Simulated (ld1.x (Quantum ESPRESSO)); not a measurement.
PW91 TM dataset for silver (Ag), scalar-relativistic all-electron reference.

ld1.x (Quantum ESPRESSO) 7.5 input, shortened:

```
&input
   title='Ag', zed=47., rel=1, dft='PW91', iswitch=3,
   config='[Kr] 4d10 5s0.5 5p0.5'
 /
 &inputp
   pseudotype=2, tm=.true., lloc=0,
   nlcc=.false.
 /
3
4P  2  1   6.00   0.00  1.10  1.10  0.0
4D  3  2  10.00   0.00  1.10  1.10  0.0
4S  1  0   2.00   0.00  1.20  1.20  0.0
 &test
   configts(1)='4s2 4p6 4d10 5s0.5 5p0.5'
 /
```

Occupied shells without a wave of their own: 5p, 5s. They enter only through the test configuration that unscreens the potential.

Q: Estimate the cutoffs (Ry, on a coarse ladder) from which the occupation-weighted sum of valence levels, in a spherical-Bessel basis at the reference potential, stays within 10 and 1 mRy of its value at 400 Ry.

A: 160 Ry and 200 Ry.

Q: What does a ghost test show?

A: No extra level below or beside the all-electron valence levels (p, d, s, f tested).

Q: Tests: 4s2 4p6 4d10 5s1 5p0; 4s2 4p6 4d10 5s0 5p0; 4s2 4p6 4d9 5s0 5p0; 4s2 4p5 4d10 5s1 5p0; 4s2 4p6 4d7 5s0 5p0; 4s2 4p6 4d10 5s0 5p1; 4s2 4p6 4d9 5s2 5p0. Which has the largest error in its energy relative to the reference configuration, and how large is it?

A: 4s2 4p6 4d7 5s0 5p0, with -765 meV (all-electron minus pseudo) on +116.20 eV.

Time and hardware: the calculation behind this took 7 s of wall time on one thread (processor not recorded).
